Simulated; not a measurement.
Reactions of FGeH₆NSi, SMILES `[NH2][GeH2][SiH2]F`.

Program: an electronic-structure code. Geometries: PBE0-D4/def2-TZVP. ΔE: electronic, gas phase. CCSD(T)/CBS adds triple-zeta CCSD(T) − MP2 to the extrapolated MP2 energy (def2 sets, frozen cores). This one scheme is used for every species. For Ga, Ge outer-core shells are correlated without core-valence functions, which leaves a few kJ/mol of doubt a bond. Scalar relativity is left out up to krypton. One conformer a species, not always the lowest.

Order these by ΔE at CCSD(T)/CBS, lowest first. (Best estimate.)
A. `[NH2][GeH2][SiH2]F` + `CBO` → `CBO[SiH2]F` + `[NH2][GeH3]`
B. `[NH2][GeH2][SiH2]F` + `CO[SiH2]S[SiH2]O` → `CO[SiH2]S[SiH2]F` + `[NH2][GeH2][SiH2]O`
C. `[NH2][GeH2][SiH2]F` + `O=C=NCO` → `O=C=N[SiH2]F` + `[NH2][GeH2][CH2]O`
D. `[NH2][GeH2][SiH2]F` + `N[SiH](O)O` → `O[SiH](O)N[SiH2]F` + `[NH2][GeH3]`
E. `[NH2][GeH2][SiH2]F` + PH₃ → `F[SiH2]P` + `[NH2][GeH3]`
F. `[NH2][GeH2][SiH2]F` + `[CH3][Ga]([NH2])[OH]` → `F[SiH2][GeH3]` + `N[CH2][Ga]([NH2])[OH]`
G. `[NH2][GeH2][SiH2]F` + `N[SiH2]N[SiH2]Cl` → `N[SiH2][NH][GeH2][NH2]` + `F[SiH2][SiH2]Cl`
H. `[NH2][GeH2][SiH2]F` + `C=C=CN` → `N[SiH2][GeH2][NH2]` + `C=C=CF`

C (-1.38 eV), A (-1.07 eV), D (-0.81 eV), E (-0.16 eV), B (+0.07 eV), G (+0.63 eV), F (+1.01 eV), H (+1.21 eV).

Largest T1 diagnostic: 0.015, for `O=C=NCO`.

Wall times of runs on species here (4 to 14 atoms): PBE0-D4/def2-TZVP relaxation (23 runs), 2.5 s to 3 min each on 2 to 4 threads, plus one NVIDIA H100 GPU for 4 of the runs; PBE0-D4/def2-TZVP vibrational analysis (12 runs), 8.5 s to 3.2 min each on 2 to 4 threads. They ran on various AMD EPYC, Arm Neoverse and Intel Xeon processors (where recorded). Some hosts and some GPUs were shared, and the program was a development build.
